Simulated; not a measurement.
An input meant for Cu(PF3)H (CuPHF₃) (charge 0, singlet; with a point charge).

```yaml
crystal:
  periodic: [false, false, false]
  atoms:
    - {symbol: Cu, position_ang: [-0.026726, 0.027838, -3.477473]}
    - {symbol: P, position_ang: [0.005074, 0.000203, 1.328838]}
    - {symbol: F, position_ang: [0.286113, 3.018021, 3.022548]}
    - {symbol: F, position_ang: [2.513698, -1.764110, 2.955726]}
    - {symbol: F, position_ang: [-2.742162, -1.301757, 3.005521]}
    - {symbol: H, position_ang: [-0.035997, 0.019805, -6.835182]}
basis:
  gaussian: {orbitals: ANO-RCC-VTZP, point_charges: [{charge: 1.00, position_ang: [5.580, 0.570, 0.586]}]}
hamiltonian: {xc: {name: revPBE}}
scf: {omitted_lower_state_checks: [starts]}
output: {forces: true}
```

```sh
$ dft run in.yaml --threads 4 --pin off --events-out ev --progress --plain --max-ram 3916MiB
```

It prints (some lines left out):

```
Functional definition: revPBE
1560 factors; their error is unknown
mean field evaluation 1: about -62465.0248 eV, gradient 1.1e2 eV
mean field evaluation 2: about -61101.8431 eV, gradient 4.8e2 eV
mean field evaluation 4: about -61794.4530 eV, gradient 2.3e2 eV
mean field evaluation 8: about -62497.1337 eV, gradient 8.8e0 eV
mean field evaluation 16: about -62497.3798 eV, gradient 8.8e-5 eV
mean field -62497.37981000 eV, -2296.7363457719 hartree, gradient 4.5e-6 eV, S^2 0.000000; 0 other end points of the search recorded, 0 dependent functions left out
reference -62497.37993728 eV, -2296.7363504492 hartree; 36, 36 occupied and 161, 161 virtual orbitals, 1560 factors
Total energy: -62497.37993728 eV, -2296.7363504492 hartree
Relativity: scalar
Atom 0 at    -0.026726     0.027838    -3.477473 Å, force    -0.110886    -0.014200    -0.567171 eV/Å
Atom 1 at     0.005074     0.000203     1.328838 Å, force    -0.157003    -0.029520     1.427804 eV/Å
Atom 2 at     0.286113     3.018021     3.022548 Å, force     0.021276    -0.761916    -0.559028 eV/Å
Atom 3 at     2.513698    -1.764110     2.955726 Å, force    -0.414347     0.573438    -0.663435 eV/Å
Atom 4 at    -2.742162    -1.301757     3.005521 Å, force     0.674625     0.313112    -0.502960 eV/Å
Atom 5 at    -0.035997     0.019805    -6.835182 Å, force     0.009327     0.002252     0.611210 eV/Å
Dipole moment:    -0.512431     0.070655    -3.818266 e Å
Checks for a lower state left out: starts
```

In this input the geometry is stretched to more than twice its size. The run converged. The result belongs to that input, not to the species as meant.

DK, ANO-RCC and x2c sets are all-electron and run with scalar relativity unless a key says otherwise.

Time and hardware: the calculation behind this (6 atoms in its input) took 23 s of wall time on 4 threads of Intel Xeon at 2.5 GHz. The host was shared with other jobs. The program was a development build.
